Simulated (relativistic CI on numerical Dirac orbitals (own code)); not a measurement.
## Electric-dipole transitions in Fr26+

These numbers are calculated, not measured: Dirac-Coulomb-Breit CI, separate exchange-only KLI orbitals for each configuration, a model potential for QED, unscaled Slater integrals (own radial code, finite nucleus).

Configurations in the expansion (outside the closed core [Kr] 4d10): 4f¹⁴5s, 4f¹⁴5p, 4f¹³5s², 4f¹⁴5d, 4f¹²5s5p², 4f¹³5s5p, 4f¹⁴5f, 4f¹²5s²5p, 4f¹³5p², 4f¹⁴5g, 4f¹²5s5d², 4f¹²5s²5d, 4f¹³5p5d, 4f¹³5s5d, 4f¹⁴6s, 4f¹²5s5p5d. Levels of other configurations are missing.

| λ vac (nm) | Lower | Upper | A (s⁻¹) | E lower (eV) | E upper (eV) |
| --- | --- | --- | --- | --- | --- |
| 8.4283 | 4f¹³5s5p ⁴D7/2 [6] | 4f¹³5s5d ⁴F°7/2 [77] | 3.61e+11 | 141.609 | 288.714 |
| 8.4814 | 4f¹³5s5p ⁴D7/2 [6] | 4f¹³5s5d ²H°9/2 [75] | 2.66e+11 | 141.609 | 287.792 |
| 8.5346 | 4f¹³5s5p ⁴G5/2 [10] | 4f¹³5s5d ⁴H°7/2 [90] | 4.12e+11 | 149.639 | 294.911 |
| 8.5391 | 4f¹³5s5p ²G7/2 [7] | 4f¹³5s5d ²G°7/2 [82] | 3.10e+11 | 145.650 | 290.846 |
| 8.5628 | 4f¹³5s5p ²G7/2 [7] | 4f¹³5s5d ⁴F°9/2 [80] | 2.49e+11 | 145.650 | 290.443 |
| 8.5829 | 4f¹³5s5p ⁴G9/2 [8] | 4f¹³5s5d ⁴F°9/2 [80] | 2.68e+11 | 145.988 | 290.443 |
| 8.5876 | 4f¹³5s5p ²D5/2 [9] | 4f¹³5s5d ²G°7/2 [82] | 2.21e+11 | 146.471 | 290.846 |
| 8.5935 | 4f¹³5s5p ⁴D7/2 [6] | 4f¹³5s5d ⁴P°5/2 [74] | 3.62e+11 | 141.609 | 285.885 |
| 8.6198 | 4f¹³5s5p ²D5/2 [9] | 4f¹³5s5d ⁴F°5/2 [79] | 4.28e+11 | 146.471 | 290.308 |
| 8.6760 | 4f¹³5s5p ²G7/2 [12] | 4f¹³5s5d ²H°9/2 [97] | 5.20e+11 | 154.001 | 296.906 |
| 8.6796 | 4f¹³5s5p ⁴G9/2 [8] | 4f¹³5s5d ⁴H°11/2 [78] | 5.65e+11 | 145.988 | 288.834 |
| 8.7177 | 4f¹³5s5p ²D5/2 [9] | 4f¹³5s5d ²P°3/2 [76] | 5.62e+11 | 146.471 | 288.692 |
| 8.7225 | 4f¹³5s5p ²G7/2 [7] | 4f¹³5s5d ²H°9/2 [75] | 2.11e+11 | 145.650 | 287.792 |
| 8.8472 | 4f¹⁴5p ²P°1/2 [2] | 4f¹⁴5d ²D3/2 [20] | 4.85e+11 | 58.156 | 198.295 |
| 10.470 | 4f¹⁴5d ²D3/2 [20] | 4f¹⁴5f ²F°5/2 [184] | 3.64e+11 | 198.295 | 316.718 |
| 10.863 | 4f¹³5s5p ⁴D7/2 [6] | 4f¹³5p² ²G°7/2 [54] | 9.86e+10 | 141.609 | 255.747 |
| 10.959 | 4f¹³5s² ²F°7/2 [3] | 4f¹³5s5p ²F7/2 [27] | 3.45e+11 | 90.817 | 203.951 |
| 10.961 | 4f¹³5s² ²F°5/2 [4] | 4f¹³5s5p ²F5/2 [32] | 3.49e+11 | 98.560 | 211.675 |
| 11.081 | 4f¹³5s5p ⁴D7/2 [6] | 4f¹³5p² ⁴F°9/2 [46] | 1.66e+11 | 141.609 | 253.499 |
| 11.082 | 4f¹⁴5d ²D5/2 [28] | 4f¹⁴5f ²F°7/2 [190] | 4.17e+11 | 207.726 | 319.604 |
| 11.124 | 4f¹³5s² ²F°5/2 [4] | 4f¹³5s5p ²G7/2 [31] | 3.27e+11 | 98.560 | 210.015 |
| 11.131 | 4f¹³5s² ²F°7/2 [3] | 4f¹³5s5p ²G9/2 [26] | 3.13e+11 | 90.817 | 202.202 |
| 11.143 | 4f¹³5s5p ⁴G9/2 [8] | 4f¹³5p² ²G°9/2 [60] | 9.00e+10 | 145.988 | 257.257 |
| 11.153 | 4f¹³5s² ²F°7/2 [3] | 4f¹³5s5p ²D5/2 [25] | 2.64e+11 | 90.817 | 201.986 |
| 11.182 | 4f¹³5s5p ²F7/2 [27] | 4f¹³5p² ²F°7/2 [180] | 4.57e+11 | 203.951 | 314.832 |
| 11.183 | 4f¹³5s² ²F°5/2 [4] | 4f¹³5s5p ²D3/2 [30] | 3.23e+11 | 98.560 | 209.428 |
| 11.192 | 4f¹³5s5p ²F5/2 [32] | 4f¹³5p² ²F°5/2 [193] | 4.23e+11 | 211.675 | 322.450 |
| 11.248 | 4f¹³5s5p ²G9/2 [26] | 4f¹³5s5d ²G°9/2 [173] | 2.02e+11 | 202.202 | 312.428 |
| 11.380 | 4f¹³5s5p ²G7/2 [31] | 4f¹³5s5d ²H°9/2 [187] | 5.08e+11 | 210.015 | 318.967 |
| 11.386 | 4f¹³5s5p ²F5/2 [32] | 4f¹³5s5d ²G°7/2 [192] | 3.34e+11 | 211.675 | 320.563 |
| 11.410 | 4f¹³5s5p ⁴G9/2 [8] | 4f¹³5p² ²H°11/2 [51] | 1.19e+11 | 145.988 | 254.649 |
| 11.413 | 4f¹³5s5p ²G9/2 [26] | 4f¹³5s5d ²H°11/2 [165] | 4.80e+11 | 202.202 | 310.837 |
| 11.418 | 4f¹³5s5p ²G7/2 [12] | 4f¹³5p² ²H°9/2 [67] | 1.20e+11 | 154.001 | 262.591 |
| 11.430 | 4f¹³5s5p ²F7/2 [27] | 4f¹³5s5d ²G°9/2 [173] | 3.00e+11 | 203.951 | 312.428 |
| 11.489 | 4f¹³5s5p ⁴G11/2 [14] | 4f¹³5s5d ⁴G°11/2 [109] | 1.80e+11 | 190.821 | 298.736 |
| 11.536 | 4f¹³5s5p ²G9/2 [22] | 4f¹³5s5d ²G°9/2 [152] | 1.78e+11 | 199.702 | 307.181 |
| 11.548 | 4f¹⁴5s ²S1/2 [1] | 4f¹⁴5p ²P°3/2 [5] | 2.11e+11 | 0.000 | 107.366 |
| 11.670 | 4f¹³5s5p ²F7/2 [17] | 4f¹³5s5d ²G°9/2 [114] | 1.49e+11 | 193.386 | 299.627 |
| 11.799 | 4f¹³5s5p ²G9/2 [22] | 4f¹³5s5d ²H°11/2 [135] | 2.52e+11 | 199.702 | 304.778 |
| 11.805 | 4f¹³5s5p ⁴G11/2 [14] | 4f¹³5s5d ⁴H°13/2 [92] | 2.65e+11 | 190.821 | 295.848 |
| 11.807 | 4f¹³5s5p ⁴F9/2 [18] | 4f¹³5s5d ⁴F°9/2 [107] | 1.47e+11 | 193.485 | 298.490 |
| 11.814 | 4f¹³5s5p ⁴F7/2 [24] | 4f¹²5s²5p ²H°9/2 [143] | 1.56e+11 | 201.294 | 306.237 |
| 11.849 | 4f¹³5s5p ⁴F9/2 [18] | 4f¹³5s5d ²H°11/2 [101] | 1.83e+11 | 193.485 | 298.119 |
| 12.354 | 4f¹⁴5p ²P°3/2 [5] | 4f¹⁴5d ²D5/2 [28] | 2.37e+11 | 107.366 | 207.726 |
| 19.841 | 4f¹³5s5p ⁴G9/2 [8] | 4f¹³5p² ²F°7/2 [29] | 3.54e+10 | 145.988 | 208.478 |

Terms are leading LS components. Brackets give the number of a level in order of energy, since labels repeat. The list gives strong lines, with weight on those to low levels, without lines whose two gauges differ by over a factor of 2.5, among the lowest 200 of 2847 levels, so that lines to higher ones, which can be the strongest, are missing. Levels whose partners in the same complex of configurations lie outside the list can be far off, and so can their lines. Rates are taken at the computed energies, electric ones in the length gauge.

At this charge transitions that keep the count of f electrons are usually good to a few per cent. Levels that differ in their count of f electrons can be misplaced by several ten thousand cm⁻¹, since the correlation energy of f electrons is missing or only estimated; rates across such gaps can be off by orders of magnitude.

LS names give the leading component of a level, which can be under half, so a name can repeat, a term be missing and a line seem to break the LS rules.

Timing: the calculation behind this took 2 s of wall time on one thread (processor not recorded).
